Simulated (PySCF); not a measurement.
## Structure revision by computed shifts

A compound C6H13NO2Si gives the data below (simulated from a calculation) and was assigned the structure `C=CO[SiH2]CC(=O)N(C)C`.

13C{1H} NMR (computed): δ 178.8 (C), 71.2 (CH2, 2C), 23.6 (CH3), 17.1 (CH2, 2C).

1H NMR (400 MHz, computed): δ 5.03 (m, 1H), 4.50 (m, 2H), 4.50 (br s, 1H), 3.38 (m, 2H), 2.00 (s, 3H), 0.95 (m, 2H), 0.91 (m, 2H).

A single conformation, non-relativistic Hamiltonian, no solvent model, equivalent nuclei averaged. Geometry from GFN2-xTB; PBE0/pcSseg-1 with gauge-including orbitals; PySCF 2.14.0 with density-fitted response routines.

Referencing at the same level of theory: TMS for 1H (σ = 31.72 ppm) and 13C (σ = 186.93 ppm).

Task: Compare with the shifts computed for the proposed structure, pairing carbons in order of shift.

Result: Atoms are numbered as in `[CH2:1]=[CH:2][O:3][SiH2:4][CH2:5][C:6](=[O:7])[N:8]([CH3:9])[CH3:10]`. Each H is labelled by its parent atom.

```csv
atom,computed for proposal,given list,difference
C6,177.1,178.8,-1.7
C2,157.1,71.2,+85.9
C1,92.8,71.2,+21.6
C9,38.7,23.6,+15.1
C10,34.8,17.1,+17.7
C5,24.0,17.1,+6.9
```

The rms difference is 37.5 ppm and the largest +85.9 ppm at C2 (alkene carbon bearing oxygen). The proposal also would give 6 carbon signals, not 4. The carbon types in order of shift don't match either: C, CH, CH2, CH3, CH3, CH2 for the proposal against C, CH2, CH2, CH3, CH2, CH2 in the data. The proposal doesn't fit.

Task: Which isomer fits?

Result: `InChI=1S/C6H13NO2Si/c1-6(8)7-10-4-2-9-3-5-10/h10H,2-5H2,1H3,(H,7,8)`.

- Carbon types of the structure: 1 × C, 4 × CH2, 1 × CH3, leaving 2 H on heteroatoms.
- δC 178.8: amide carbonyl carbon; lone-pair donation from the attached heteroatom keeps it upfield of a ketone carbonyl.
- δC 71.2: sp3 CH2 bonded to O; pulled downfield by the heteroatom.
- δH 4.50, 3.38: hydrogen on an sp3 CH2 bonded to O; its carbon carries O, an electronegative neighbour.
- δH 4.50: hydrogen on an amide-type nitrogen; exchangeable, gas-phase position.

Other isomers checked: C/C=C/[Si@@H](NC)OC(C)=O (rms 44.4 ppm).

This is the structure that produced the data.

OH/NH shifts are gas-phase values; hydrogen bonding in solution moves them, usually downfield. Shifts are as computed. Against solution values, carbons near 30 ppm lie about +3 ppm off and those near 130 ppm about +5 ppm. Of 1211 compounds with measured shifts, 218 miss one by over three times the rms of a fit or turn the order of signals round; such compounds aren't used in these exercises. Hydrogen bonding in solution deshields acid and N–H amide carbonyl carbons by as much as 10 ppm beyond these values. Multiplicities follow the n + 1 count of equivalent neighbours, as no J values were calculated; m marks all less simple cases, F and P coupling included.

Time and hardware: 3 timed runs behind this (PBE0/pcSseg-1 NMR shielding; inputs of 23 atoms) took 57 s to 2.1 min of wall time each, on one thread of Arm Neoverse N1 or Arm Neoverse V2. The hosts were shared with other jobs.
